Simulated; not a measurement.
The program was given this input:
Input:
```yaml
crystal:
  periodic: [false, false, false]
  atoms:
    - {symbol: Cl, position_ang: [2.22611663, 0.55357703, 0.15462765]}
    - {symbol: C, position_ang: [0.96945753, -0.61913108, -0.06209815]}
    - {symbol: C, position_ang: [-0.26929125, -0.35778945, 0.36819423]}
    - {symbol: Cl, position_ang: [-1.12701225, 1.49269630, -0.33717137]}
    - {symbol: Cl, position_ang: [-1.42499971, -1.61107533, 0.10439553]}
    - {symbol: H, position_ang: [1.33922314, -1.53684296, -0.50805756]}
basis:
  gaussian:
    orbitals: STO-3G
total_charge: -1
magnetization: {spin_polarized: true, initial_magnetization: 1}
correlation: {method: mp2}
```

**Question.** What total energy does MP2/STO-3G give?

**Answer.** -1439.0680 Eh

**Question.** What is the computed number of basis functions (MP2/STO-3G)?

**Answer.** 38

**Question.** What MP2 correlation energy does MP2/STO-3G give?

**Answer.** -0.1165 Eh

A gas-phase anion may not be bound at this level; its values then depend on the basis.
